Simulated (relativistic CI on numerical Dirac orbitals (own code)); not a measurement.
Calculated levels, Ra⁶⁵⁺

Method of calculation: Dirac-Coulomb-Breit CI, separate exchange-only KLI orbitals for each configuration, model QED, unscaled Slater integrals (own radial code, finite nucleus).

CI space (outside the closed core [Ne]): 3s²3p⁶3d⁵, 3s²3p⁵3d⁶, 3s²3p⁴3d⁷, 3s3p⁶3d⁶, 3p⁶3d⁷, 3s3p⁵3d⁷, 3s²3p⁶3d⁴4s, 3s²3p⁶3d⁴4p, 3s²3p⁴3d⁶4s, 3s²3p⁶3d⁴4d, 3s²3p⁴3d⁶4p, 3s²3p⁵3d⁵4s, 3s²3p⁶3d⁴4f, 3s3p⁵3d⁶4s, 3s²3p⁵3d⁵4p, 3s3p⁵3d⁶4p, 3s²3p⁶3d³4s², 3s3p⁶3d⁵4s, 3s²3p⁶3d³4s4p, 3p⁶3d⁶4p. Levels of other configurations are missing.

The lowest level is 3s²3p⁶3d⁵ ²D5/2, with 28 % of that term; Hund's rules for 3s²3p⁶3d⁵ give ⁶S with J = 5/2, of which the calculation keeps J, while another term leads.

```tsv
No.	Configuration	Term	J	E (eV)	%	Landé g	jj configuration (%)
1	3s²3p⁶3d⁵	²D	5/2	0.000	28	1.226	3d5/2 (99)
2	3s²3p⁶3d⁵	⁶S	5/2	145.972	30	1.310	3d3/2^3 3d5/2^2 (98)
3	3s²3p⁶3d⁵	⁴G	7/2	159.754	30	1.156	3d3/2^3 3d5/2^2 (100)
4	3s²3p⁶3d⁵	²H	11/2	160.646	47	1.083	3d3/2^3 3d5/2^2 (100)
5	3s²3p⁶3d⁵	⁴D	3/2	162.761	37	1.108	3d3/2^3 3d5/2^2 (99)
6	3s²3p⁶3d⁵	²G	9/2	168.770	36	1.120	3d3/2^3 3d5/2^2 (99)
7	3s²3p⁶3d⁵	²D	5/2	174.238	40	1.116	3d3/2^3 3d5/2^2 (99)
8	3s²3p⁶3d⁵	²F	7/2	179.481	39	1.055	3d3/2^3 3d5/2^2 (99)
9	3s²3p⁶3d⁵	²S	1/2	180.979	36	1.717	3d3/2^3 3d5/2^2 (97)
10	3s²3p⁶3d⁵	²D	3/2	203.897	66	0.804	3d3/2^3 3d5/2^2 (97)
11	3s²3p⁶3d⁵	⁶S	5/2	304.030	39	1.327	3d3/2^2 3d5/2^3 (98)
12	3s²3p⁶3d⁵	⁴G	11/2	315.181	51	1.085	3d3/2^2 3d5/2^3 (100)
13	3s²3p⁶3d⁵	⁴D	7/2	315.493	52	1.202	3d3/2^2 3d5/2^3 (100)
14	3s²3p⁶3d⁵	⁴G	9/2	317.932	65	1.134	3d3/2^2 3d5/2^3 (99)
15	3s²3p⁶3d⁵	²I	13/2	320.924	100	1.059	3d3/2^2 3d5/2^3 (100)
16	3s²3p⁶3d⁵	⁴D	1/2	325.705	79	0.401	3d3/2^2 3d5/2^3 (99)
17	3s²3p⁶3d⁵	⁴P	3/2	326.568	54	1.149	3d3/2^2 3d5/2^3 (99)
18	3s²3p⁶3d⁵	²F	5/2	327.690	42	1.018	3d3/2^2 3d5/2^3 (99)
19	3s²3p⁶3d⁵	²H	9/2	333.821	53	1.089	3d3/2^2 3d5/2^3 (100)
20	3s²3p⁶3d⁵	²G	7/2	337.093	61	0.973	3d3/2^2 3d5/2^3 (100)
21	3s²3p⁶3d⁵	²D	3/2	340.028	81	0.856	3d3/2^2 3d5/2^3 (97)
22	3s²3p⁶3d⁵	⁴F	5/2	340.506	66	1.043	3d3/2^2 3d5/2^3 (99)
23	3s²3p⁶3d⁵	²G	7/2	348.366	49	1.019	3d3/2^2 3d5/2^3 (99)
24	3s²3p⁶3d⁵	⁴P	1/2	348.752	50	1.729	3d3/2^2 3d5/2^3 (95)
25	3s²3p⁶3d⁵	²G	9/2	359.890	81	1.098	3d3/2^2 3d5/2^3 (99)
26	3s²3p⁶3d⁵	²P	3/2	379.808	74	1.169	3d3/2^2 3d5/2^3 (99)
27	3s²3p⁶3d⁵	²D	5/2	385.584	82	1.166	3d3/2^2 3d5/2^3 (98)
28	3s²3p⁶3d⁵	⁴P	5/2	475.617	33	1.251	3d3/2 3d5/2^4 (99)
29	3s²3p⁶3d⁵	²F	7/2	487.483	28	1.167	3d3/2 3d5/2^4 (100)
30	3s²3p⁶3d⁵	²H	11/2	488.551	53	1.065	3d3/2 3d5/2^4 (100)
```

Energies count from the lowest computed level. Filled j subshells are mostly left out of the jj labels.

The mean weight of the leading LS term, summed over parents, in these 30 levels is 53 %, and that of the leading jj configuration (from the same eigenvectors) 99 %, so jj coupling describes them better and the LS labels are nominal.

At this charge energies of transitions that change n are usually good to better than 1 %, and those within a shell (Δn = 0) to a few per cent.

LS names give the leading component of a level, which can be under half, so a name can repeat, a term be missing and a line seem to break the LS rules.

Timing: the calculation behind this took 15 s on one thread (processor not recorded).
